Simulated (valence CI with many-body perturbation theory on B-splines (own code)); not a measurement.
Hyperfine factors and g values of Lv100+

Computed by relativistic CI+MBPT: six valence electrons over a frozen Dirac-Fock core [Ne], a basis of 9 s, 9 p, 8 d, 6 f, 3 g, 1 h functions for each j, with the one-electron correlation potential Σ1, the two-electron term Σ2, the three-electron term Σ3, Breit, model QED; selected CI, second order for the rest, scaled by the run's own slope (own B-spline code, finite nucleus).

The last digits are not significant, and no measured levels were compared; by estimate large intervals hold to a few tenths of a per cent, small ones and those within an open d or f shell to about a per cent. Among the levels kept, up to 1800 cm⁻¹ of a level comes from second order outside the variational space, and about a tenth of that is noise between levels of different J, which matters for small intervals. The start configuration was taken from a lighter ion of the sequence.

A/g_I is the dipole constant over the nuclear g factor μ/I (μ in nuclear magnetons, uniformly magnetised nucleus), B/Q the quadrupole constant per barn. Both hold the static response of the core; the bare values leave it out. Large factors of s and p1/2 electrons are usually good to 5 to 10 %; those of open d and f shells near neutrality can be off by tens of per cent, and small factors of p3/2, d and f electrons come from cancelling terms and can be off by a factor of two or in sign, in half-filled shells by more. B is blank for J = 1/2, where it vanishes, and for nearly pure S terms. Energies count from the lowest level. Levels with J = 0 are left out.

Levels are named by their leading jj configuration (3d3/2^4 stands for four electrons in 3d with j = 3/2), which in mixed levels can hold well under half, so a name can repeat and another be missing. Letters in brackets count levels of one name in rising energy.

```tsv
Level	E (× 10³ cm⁻¹)	g	A/g_I (MHz)	A/g_I bare	B/Q (MHz/b)	B/Q bare
(3s^2 3p1/2^2 3p3/2^2) J=2	0.00	1.299	1050000	1030000	55400	54800
(3s^2 3p1/2^2 3p3/2 3d3/2) J=2	3436.6	1.026	806000	817000	-10600	-10200
(3s^2 3p1/2^2 3p3/2 3d3/2) J=3	3558.4	1.036	804000	816000	2930000	2920000
(3s^2 3p1/2^2 3p3/2 3d3/2) J=1	3572.3	1.041	799000	811000	-1180000	-1170000
(3s^2 3p1/2^2 3d3/2^2) J=2	7025.9	0.754	565000	602000	1730	2010
(3s^2 3p1/2^2 3p3/2 3d5/2) J=4	8565.9	1.217	520000	521000	2880000	2850000
(3s^2 3p1/2^2 3p3/2 3d5/2) J=2	8711.7	1.184	276000	285000	-1650000	-1640000
(3s^2 3p1/2^2 3p3/2 3d5/2) J=3	8947.0	1.199	452000	455000	-336000	-330000
(3s^2 3p1/2^2 3p3/2 3d5/2) J=1	9126.3	1.058	-427000	-398000	361000	359000
(3s^2 3p1/2^2 3d3/2 3d5/2) J=3	12249	1.049	309000	327000	97900	95100
(3s^2 3p1/2^2 3d3/2 3d5/2) J=2	12402	1.136	235000	248000	-231000	-238000
(3s^2 3p1/2^2 3d3/2 3d5/2) J=4	12440	1.019	339000	360000	842000	849000
(3s^2 3p1/2^2 3d3/2 3d5/2) J=1	12502	1.472	-65500	-75100	155000	156000
(3s^2 3p1/2^2 3d5/2^2) J=4	17584	1.163	206000	216000	327000	327000
(3s^2 3p1/2^2 3d5/2^2) J=2	17737	1.171	205000	216000	-225000	-225000
(3s^2 3p1/2 3p3/2^3) J=1	29345	1.470	-8980000	-8850000	-1260000	-1250000
(3s^2 3p1/2 3p3/2^3) J=2	29447	1.123	1.11e+07	1.10e+07	-2570000	-2550000
(3s 3p1/2^2 3p3/2^3) J=2	32241	1.418	2.05e+07	2.01e+07	-2290000	-2270000
(3s^2 3p1/2 3p3/2^2 3d3/2) J=1 [a]	32453	1.162	-1.34e+07	-1.32e+07	-876000	-870000
(3s^2 3p1/2 3p3/2^2 3d3/2) J=2 [a]	32600	1.016	4900000	4840000	-1240000	-1230000
(3s^2 3p1/2 3p3/2^2 3d3/2) J=1 [b]	32686	1.039	6050000	5980000	-523000	-520000
(3s^2 3p1/2 3p3/2^2 3d3/2) J=3 [a]	32692	1.023	4910000	4860000	166000	169000
(3s^2 3p1/2 3p3/2^2 3d3/2) J=4	32755	1.012	5910000	5840000	474000	482000
(3s^2 3p1/2 3p3/2^2 3d3/2) J=2 [b]	33000	0.757	1.01e+07	9970000	1570000	1570000
(3s^2 3p1/2 3p3/2^2 3d3/2) J=3 [b]	33247	1.131	-1520000	-1480000	222000	225000
(3s^2 3p1/2 3p3/2^2 3d3/2) J=2 [c]	33397	1.228	3250000	3210000	-364000	-367000
(3s^2 3p1/2 3p3/2^2 3d3/2) J=1 [c]	33507	1.278	-1470000	-1440000	1410000	1400000
(3s^2 3p1/2 3p3/2^2 3d3/2) J=1 [d]	33697	1.001	-9130000	-8960000	-1110000	-1090000
(3s 3p1/2^2 3p3/2^2 3d3/2) J=2 [a]	35451	1.354	1.61e+07	1.59e+07	-773000	-774000
(3s 3p1/2^2 3p3/2^2 3d3/2) J=1 [a]	35500	1.686	1.48e+07	1.46e+07	-525000	-519000
(3s 3p1/2^2 3p3/2^2 3d3/2) J=3 [a]	35589	1.245	1.26e+07	1.24e+07	595	-3710
(3s 3p1/2^2 3p3/2^2 3d3/2) J=4	35633	1.173	1.14e+07	1.12e+07	674000	680000
(3s 3p1/2^2 3p3/2^2 3d3/2) J=1 [b]	35856	1.044	5040000	4970000	50300	47700
(3s^2 3p1/2 3p3/2 3d3/2^2) J=2 [a]	35925	0.859	2320000	2320000	-1600000	-1590000
```

The run behind this took 7.2 min of wall time on one thread of Intel Xeon at 2.3 GHz. The host was shared with other jobs.
